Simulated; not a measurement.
`O=C=N[SiH](F)Cl` and `CO[SiH](F)N=C=O` differ in one atom or group.

PBE0-D4/def2-TZVP geometries, multiplicity 1. Each molecule was computed in one conformer, which needn't be the lowest.

| property | `O=C=N[SiH](F)Cl` |
| --- | --- |
| HOMO–LUMO gap (PBE0/def2-TZVPP) / eV | 9.12 |
| HOMO–LUMO gap (PBE/def2-TZVPP) / eV | 6.72 |
| LUMO energy (PBE/def2-TZVPP) / eV | -1.25 |
| HOMO energy (PBE/def2-TZVPP) / eV | -7.97 |
| LUMO energy (PBE0/def2-TZVPP) / eV | -0.29 |
| size of the dipole moment (PBE/def2-TZVPP) / D | 1.12 |

(1) Give the same properties after the change, and the shifts. (Estimate.)

## Answers

(1) The program gave:
```
                                      property  `CO[SiH](F)N=C=O`  shift
          HOMO–LUMO gap (PBE0/def2-TZVPP) / eV               9.31   0.19
           HOMO–LUMO gap (PBE/def2-TZVPP) / eV               6.74   0.02
             LUMO energy (PBE/def2-TZVPP) / eV              -0.62   0.63
             HOMO energy (PBE/def2-TZVPP) / eV              -7.37   0.60
            LUMO energy (PBE0/def2-TZVPP) / eV               0.37   0.66
size of the dipole moment (PBE/def2-TZVPP) / D               1.70   0.58
```

With PBE0 the HOMO rises by 0.46 eV and the LUMO rises by 0.66 eV, so the gap widens by about 0.20 eV. PBE moves the HOMO by 0.60 eV and ωB97M-V by 0.34 eV. The zero-point energy changes by 108.0 kJ/mol with +12 modes. Dipoles are sizes alone; their direction can turn.

Positive LUMOs are unbound, so they and the gaps depend on the basis.

Wall-clock times of runs on species here (7 to 11 atoms): B97M-V/def2-TZVPP single point (2 runs), 6 to 12 s each on 2 to 4 threads, plus one NVIDIA H100 GPU for one of the runs; PBE0-D4/def2-TZVP vibrational analysis (2 runs), 68 s to 1.9 min each on 2 to 4 threads, plus one NVIDIA H100 GPU for one of the runs. The processor was AMD EPYC 7R13 (where recorded). Some hosts and some GPUs were shared, and the program was a development build.
